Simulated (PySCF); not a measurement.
Isomers of C8H14N2.

All values: PBE0/pcSseg-1 (PySCF) at GFN2-xTB geometries, gas phase, one conformer each.

(1) Rank by the lowest Hirshfeld charge on any atom, lowest value first.
A. `[CH2:1]=[CH:2][CH2:3][N:4]1[CH2:5][CH2:6][CH2:7][N:8]1[CH:9]=[CH2:10]` with C1–C2–C3–N4 138°, C2–C3–N4–C5 -71°, C7–N8–C9–C10 -26°, C3–N4–C5–C6 -86°, N4–C5–C6–C7 -32°, C5–C6–C7–N8 18°, C6–C7–N8–C9 -143°
B. `[CH2:1]=[CH:2][CH2:3][N:4](/[N:5]=[CH:6]\[CH3:7])[CH:8]1[CH2:9][CH2:10]1` with C1–C2–C3–N4 -121°, C2–C3–N4–N5 -92°, C3–N4–N5–C6 163°, C3–N4–C8–C9 63°
C. `[CH3:1][c:2]1[cH:3][n:4][n:5]([CH3:6])[c:7]1[CH:8]([CH3:9])[CH3:10]` with N5–C7–C8–C9 -105°
D. `[H]/[N:1]=[CH:2]\[C@@H:3]1[CH2:4][CH:5]=[C:6]([CH2:7][NH2:8])[CH2:9][CH2:10]1` with N1–C2–C3–C4 -132°, C5–C6–C7–N8 -119°, C6–C7–N8–H 64° and -177°, C2–C3–C4–C5 -75°, C3–C4–C5–C6 -19°, C5–C6–C9–C10 -14°, C6–C9–C10–C3 44°

(2) Rank by the highest Hirshfeld charge on any atom, highest value first.
A. `[CH3:1][c:2]1[cH:3][n:4][n:5]([CH3:6])[c:7]1[CH:8]([CH3:9])[CH3:10]` with N5–C7–C8–C9 -105°
B. `[H]/[N:1]=[CH:2]\[C@@H:3]1[CH2:4][CH:5]=[C:6]([CH2:7][NH2:8])[CH2:9][CH2:10]1` with N1–C2–C3–C4 -132°, C5–C6–C7–N8 -119°, C6–C7–N8–H 64° and -177°, C2–C3–C4–C5 -75°, C3–C4–C5–C6 -19°, C5–C6–C9–C10 -14°, C6–C9–C10–C3 44°
C. `[CH2:1]=[CH:2][CH2:3][N:4]1[CH2:5][CH2:6][CH2:7][N:8]1[CH:9]=[CH2:10]` with C1–C2–C3–N4 138°, C2–C3–N4–C5 -71°, C7–N8–C9–C10 -26°, C3–N4–C5–C6 -86°, N4–C5–C6–C7 -32°, C5–C6–C7–N8 18°, C6–C7–N8–C9 -143°
D. `[CH:1]#[C:2][CH2:3][N:4]([CH3:5])/[N:6]=[C:7](\[CH3:8])[CH2:9][CH3:10]` with C2–C3–N4–C5 -77°, C3–N4–N6–C7 17°, N6–C7–C9–C10 107°

(3) Rank by the lowest IAO charge on any atom, highest value first.
A. `[CH2:1]=[CH:2]/[C:3]([CH2:4][CH3:5])=[N:6]\[N:7]=[CH:8]\[CH2:9][CH3:10]` with C1–C2–C3–C4 1°, C2–C3–C4–C5 80°, C3–N6–N7–C8 -100°, N7–C8–C9–C10 118°
B. `[CH3:1][NH:2][C@@H:3]1[C@H:4]2[C@H:5]3[CH2:6][C@@H:7]1[C@@:8]23[CH2:9][NH2:10]` with C1–N2–C3–C4 171°, C7–C8–C9–N10 173°, C8–C9–N10–H 180° and 60°
C. `[CH2:1]=[CH:2][CH2:3][N:4](/[N:5]=[CH:6]\[CH3:7])[CH:8]1[CH2:9][CH2:10]1` with C1–C2–C3–N4 -121°, C2–C3–N4–N5 -92°, C3–N4–N5–C6 163°, C3–N4–C8–C9 63°
D. `[CH2:1]=[CH:2]/[CH:3]=[N:4]/[NH:5][CH:6]1[CH2:7][CH2:8][CH2:9][CH2:10]1` with C1–C2–C3–N4 180°, C3–N4–N5–C6 175°, N4–N5–C6–C7 127°, N5–C6–C7–C8 141°, C6–C7–C8–C9 -37°, C7–C8–C9–C10 42°, C8–C9–C10–C6 -30°
E. `[CH3:1][CH2:2][CH2:3][CH2:4][n:5]1[cH:6][cH:7][c:8]([CH3:9])[n:10]1` with C1–C2–C3–C4 180°, C2–C3–C4–N5 179°, C3–C4–N5–C6 82°

Answers

(1) D (-0.243 e), A (-0.175 e), C (-0.162 e), B (-0.127 e).

(2) B (+0.111 e), D (+0.093 e), A (+0.058 e), C (+0.048 e).

(3) D (-0.345 e), A (-0.417 e), E (-0.434 e), C (-0.454 e), B (-0.576 e).

All values together:

| SMILES | μ (D) | HOMO (eV) | LUMO (eV) | lowest IAO charge (e) | highest IAO charge (e) | lowest Hirshfeld charge (e) | highest Hirshfeld charge (e) |
| --- | --- | --- | --- | --- | --- | --- | --- |
| C=C/C=N/NC1CCCC1 | 2.56 | -5.55 | -0.40 | -0.345 (C) | +0.227 (H) | -0.119 (C) | +0.120 (H) |
| C#CCN(C)/N=C(\C)CC | 1.31 | -5.75 | 0.57 | -0.460 (C) | +0.202 (H) | -0.127 (C) | +0.093 (H) |
| Cc1cnn(C)c1C(C)C | 2.65 | -6.38 | 0.76 | -0.422 (C) | +0.182 (H) | -0.162 (N) | +0.058 (H) |
| CN[C@@H]1[C@H]2[C@H]3C[C@@H]1[C@@]23CN | 2.38 | -6.01 | 1.30 | -0.576 (N) | +0.244 (H) | -0.239 (N) | +0.111 (H) |
| CCCCn1ccc(C)n1 | 2.05 | -6.69 | 0.73 | -0.434 (C) | +0.163 (H) | -0.154 (N) | +0.059 (H) |
| C=CC1=NN(C(C)C)CC1 | 2.27 | -5.35 | -0.61 | -0.434 (C) | +0.160 (H) | -0.128 (C) | +0.048 (H) |
| C=C/C(CC)=N\N=C\CC | 1.63 | -6.38 | -1.13 | -0.417 (C) | +0.158 (H) | -0.119 (C) | +0.063 (C) |
| C=CN(CC)/N=C\C1CC1 | 2.54 | -5.60 | 0.11 | -0.427 (C) | +0.172 (H) | -0.160 (C) | +0.050 (H) |
| C=CCN1CCCN1C=C | 2.25 | -5.48 | 0.18 | -0.445 (C) | +0.162 (H) | -0.175 (C) | +0.048 (H) |
| C=C[C@@H]1CN(C)N=C1CC | 1.73 | -5.63 | -0.10 | -0.414 (C) | +0.166 (H) | -0.120 (N) | +0.050 (C/H) |
| C=CCN(/N=C\C)C1CC1 | 1.93 | -5.86 | 0.26 | -0.454 (C) | +0.169 (H) | -0.127 (C) | +0.050 (H) |
| [H]/N=C\[C@@H]1CC=C(CN)CC1 | 2.83 | -6.88 | 0.19 | -0.580 (N) | +0.244 (H) | -0.243 (N) | +0.111 (H) |

Conformers: `[CH2:1]=[CH:2]/[CH:3]=[N:4]/[NH:5][CH:6]1[CH2:7][CH2:8][CH2:9][CH2:10]1` with C1–C2–C3–N4 180°, C3–N4–N5–C6 175°, N4–N5–C6–C7 127°, N5–C6–C7–C8 141°, C6–C7–C8–C9 -37°, C7–C8–C9–C10 42°, C8–C9–C10–C6 -30°; `[CH:1]#[C:2][CH2:3][N:4]([CH3:5])/[N:6]=[C:7](\[CH3:8])[CH2:9][CH3:10]` with C2–C3–N4–C5 -77°, C3–N4–N6–C7 17°, N6–C7–C9–C10 107°; `[CH3:1][c:2]1[cH:3][n:4][n:5]([CH3:6])[c:7]1[CH:8]([CH3:9])[CH3:10]` with N5–C7–C8–C9 -105°; `[CH3:1][NH:2][C@@H:3]1[C@H:4]2[C@H:5]3[CH2:6][C@@H:7]1[C@@:8]23[CH2:9][NH2:10]` with C1–N2–C3–C4 171°, C7–C8–C9–N10 173°, C8–C9–N10–H 180° and 60°; `[CH3:1][CH2:2][CH2:3][CH2:4][n:5]1[cH:6][cH:7][c:8]([CH3:9])[n:10]1` with C1–C2–C3–C4 180°, C2–C3–C4–N5 179°, C3–C4–N5–C6 82°; `[CH2:1]=[CH:2][C:3]1=[N:4][N:5]([CH:6]([CH3:7])[CH3:8])[CH2:9][CH2:10]1` with C1–C2–C3–N4 -179°, N4–N5–C6–C7 -66°; `[CH2:1]=[CH:2]/[C:3]([CH2:4][CH3:5])=[N:6]\[N:7]=[CH:8]\[CH2:9][CH3:10]` with C1–C2–C3–C4 1°, C2–C3–C4–C5 80°, C3–N6–N7–C8 -100°, N7–C8–C9–C10 118°; `[CH2:1]=[CH:2][N:3]([CH2:4][CH3:5])/[N:6]=[CH:7]\[CH:8]1[CH2:9][CH2:10]1` with C1–C2–N3–C4 0°, C2–N3–C4–C5 -87°, C2–N3–N6–C7 176°, N6–C7–C8–C9 -170°; `[CH2:1]=[CH:2][CH2:3][N:4]1[CH2:5][CH2:6][CH2:7][N:8]1[CH:9]=[CH2:10]` with C1–C2–C3–N4 138°, C2–C3–N4–C5 -71°, C7–N8–C9–C10 -26°, C3–N4–C5–C6 -86°, N4–C5–C6–C7 -32°, C5–C6–C7–N8 18°, C6–C7–N8–C9 -143°; `[CH2:1]=[CH:2][C@@H:3]1[CH2:4][N:5]([CH3:6])[N:7]=[C:8]1[CH2:9][CH3:10]` with C1–C2–C3–C4 -137°, N7–C8–C9–C10 106°, C2–C3–C4–N5 -104°, C3–C4–N5–C6 -152°, C4–N5–N7–C8 12°, C2–C3–C8–N7 112°; `[CH2:1]=[CH:2][CH2:3][N:4](/[N:5]=[CH:6]\[CH3:7])[CH:8]1[CH2:9][CH2:10]1` with C1–C2–C3–N4 -121°, C2–C3–N4–N5 -92°, C3–N4–N5–C6 163°, C3–N4–C8–C9 63°; `[H]/[N:1]=[CH:2]\[C@@H:3]1[CH2:4][CH:5]=[C:6]([CH2:7][NH2:8])[CH2:9][CH2:10]1` with N1–C2–C3–C4 -132°, C5–C6–C7–N8 -119°, C6–C7–N8–H 64° and -177°, C2–C3–C4–C5 -75°, C3–C4–C5–C6 -19°, C5–C6–C9–C10 -14°, C6–C9–C10–C3 44°.

Timing: 12 timed runs behind this (PBE0/pcSseg-1 NMR shielding; inputs of 24 atoms) needed 58 s to 3.1 min of wall time each (median 2.5 min), on one thread of various Arm Neoverse and Intel Xeon processors (where recorded). Some hosts were shared, so the times are rough.
